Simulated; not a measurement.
The numbers below are computed, except where a source is named.
Problem. Coherent X-ray form factor from a spherical all-electron density. Level of theory: scalar-relativistic Kohn-Sham, PBE, spin-polarised, spherical densities, point nucleus (a radial shooting solver on a logarithmic mesh with Libxc functionals).

sin(theta)/lambda (1/angstrom)  f0 (electrons)
0.05                                    82.862
0.1                                     79.854
0.15                                    75.850
0.2                                     71.616
0.25                                    67.547
0.3                                     63.756
0.4                                     56.952
0.5                                     51.036
0.6                                     45.953
0.8                                     37.929
1                                       31.819
1.25                                    25.775
1.5                                     21.202
2                                       15.840

The species is in the configuration that NIST lists as its ground one. Which atom or ion scatters so?

Solution. The astatine ion At+, [Hg] 6p(up 3, down 1). Extrapolating in s^2 from the first two rows gives f0(0) = 83.9, near the electron count 84; among species with that count, the fall with angle is slower the higher Z, and the table is that of Z = 85; from so few rows the species is fixed only to a neighbour or two.

Run time: the run behind this took 0.36 s of wall time on one thread (processor not recorded).
